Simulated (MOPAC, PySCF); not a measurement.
[Mo(F)4(CH3)2], neutral singlet in the gas phase. 

Cartesian coordinates (Å):
```xyz
13

Mo    -0.0615     0.1814     0.4556
F     -0.4303     1.9295    -0.0856
F      1.6323     0.7411     0.9962
F     -1.8973     0.1892     0.7806
F      0.1515    -0.9498     1.9241
C      0.9308     0.1933    -1.4628
H      0.1624     0.1882    -2.2598
H      1.5985    -0.6825    -1.5639
H      1.5094     1.1350    -1.4878
C     -0.5788    -1.7058    -0.4570
H     -1.0728    -1.5435    -1.4332
H     -1.2656    -2.1996     0.2548
H      0.3440    -2.3039    -0.5857
```
Charge 0, multiplicity 1.

All levels are single points at this geometry (BP86-D3(BJ)/def2-SVP); Pople sets use spherical d functions. Orbital energies aren't observables, and empty levels follow the basis.

```csv
level,HOMO (eV),LUMO (eV),gap (eV),dipole (D),"vertical IE, Delta-SCF (eV)"
B3LYP-D3(BJ)/def2-TZVP in PySCF,-8.72,-4.59,4.13,3.23,–
PBE-D3(BJ)/def2-TZVP in PySCF,-7.43,-5.11,2.33,2.68,–
TPSSh-D3(BJ)/def2-TZVP in PySCF,-8.09,-4.75,3.34,2.97,–
B3LYP/6-31G* (LANL2DZ on Mo) in PySCF,-8.54,-4.57,3.97,3.12,10.77
B3LYP/LANL2DZ in PySCF,-9.00,-5.19,3.81,4.04,–
BP86/6-31G* (LANL2DZ on Mo) in PySCF,-7.34,-5.15,2.19,2.55,–
M06-2X/6-31G* (LANL2DZ on Mo) in PySCF,-10.26,-3.53,6.74,3.76,–
PBE/6-31G* (LANL2DZ on Mo) in PySCF,-7.23,-5.03,2.20,2.52,10.23
PM7 in MOPAC,-11.43,-1.46,9.97,5.14,–
```
